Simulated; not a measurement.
All-electron atom: At8+ in [Xe] 4f14 5d9 (the NIST ground configuration).

Method: Dirac Kohn-Sham, PBE, spin-unpolarised, spherical densities, finite nucleus; open shells are shared between the two j in proportion to 2j + 1; Fermi nuclear charge, rms radius 5.5391 fm; computed with a radial shooting solver on a logarithmic mesh with Libxc functionals.

Energy parts (Ry):
total: -45806.8658
kinetic: 54006.0376
electron-nucleus: -115865.3192
Hartree: 16876.3709
exchange-correlation: -823.9551

Orbitals (lengths in bohr, moments of r in powers of bohr; r(max) is where P^2 peaks; r(90%) holds 90 % of the orbital's charge):
| orbital | occ. | eigenvalue (Ry) | <1/r> | r(max) | r(90%) | <r^4> | small-component weight |
|---|---|---|---|---|---|---|---|
| 1s1/2 | 2 | -7039.898 | 107.1 | 0.009301 | 0.0281 | 2.957e-07 | 1.06e-01 |
| 2s1/2 | 2 | -1281.794 | 26.67 | 0.05456 | 0.100 | 0.00004169 | 2.46e-02 |
| 2p1/2 | 2 | -1233.640 | 26.64 | 0.03964 | 0.0872 | 0.00002434 | 2.48e-02 |
| 2p3/2 | 4 | -1042.557 | 20.80 | 0.04771 | 0.0995 | 0.00004101 | 2.15e-02 |
| 3s1/2 | 2 | -318.7902 | 9.767 | 0.1536 | 0.244 | 0.001496 | 8.34e-03 |
| 3p1/2 | 2 | -296.8245 | 9.681 | 0.1428 | 0.235 | 0.001286 | 8.30e-03 |
| 3p3/2 | 4 | -253.7461 | 8.150 | 0.1590 | 0.259 | 0.001885 | 7.36e-03 |
| 3d3/2 | 4 | -217.7455 | 8.051 | 0.1231 | 0.233 | 0.001222 | 7.25e-03 |
| 3d5/2 | 6 | -208.6849 | 7.719 | 0.1275 | 0.239 | 0.001368 | 7.00e-03 |
| 4s1/2 | 2 | -81.19771 | 4.164 | 0.3440 | 0.520 | 0.03193 | 2.92e-03 |
| 4p1/2 | 2 | -71.52854 | 4.055 | 0.3408 | 0.527 | 0.03325 | 2.83e-03 |
| 4p3/2 | 4 | -60.76399 | 3.527 | 0.3732 | 0.576 | 0.04762 | 2.46e-03 |
| 4d3/2 | 4 | -45.03122 | 3.337 | 0.3631 | 0.594 | 0.05315 | 2.26e-03 |
| 4d5/2 | 6 | -43.02214 | 3.220 | 0.3727 | 0.610 | 0.05898 | 2.17e-03 |
| 4f5/2 | 6 | -22.51980 | 2.910 | 0.3252 | 0.651 | 0.07761 | 1.82e-03 |
| 4f7/2 | 8 | -22.04078 | 2.866 | 0.3296 | 0.660 | 0.08190 | 1.78e-03 |
| 5s1/2 | 2 | -21.50804 | 1.781 | 0.7357 | 1.11 | 0.6697 | 8.47e-04 |
| 5p1/2 | 2 | -18.02117 | 1.668 | 0.7652 | 1.18 | 0.8474 | 7.62e-04 |
| 5p3/2 | 4 | -15.77191 | 1.481 | 0.8377 | 1.29 | 1.218 | 6.51e-04 |
| 5d3/2 | 3.6 | -10.68854 | 1.255 | 0.9346 | 1.52 | 2.310 | 4.86e-04 |
| 5d5/2 | 5.4 | -10.36679 | 1.217 | 0.9596 | 1.56 | 2.556 | 4.64e-04 |

The highest occupied level is 5d5/2 at -141.05 eV. Summed over all electrons, <r^2> = 24.78 bohr^2, which gives a Langevin (diamagnetic) susceptibility term of -19.6 x 10^-6 cm^3/mol. For comparison, the ionisation energy in NIST's Atomic Spectra Database is 149 eV (theoretical). In exact Kohn-Sham theory the highest level is minus the ionisation energy, but local and semilocal functionals leave it too shallow, through self-interaction and a potential that decays too fast; potentials with the right tail come closer. The density falls to 0.001 e/bohr^3 at r = 2.50 bohr.

Beside tabulated values, note that spin-unpolarised runs miss the spin-polarisation part of the exchange energy of open shells.

Cost: the calculation behind this took 0.13 s of wall time on one thread (processor not recorded).
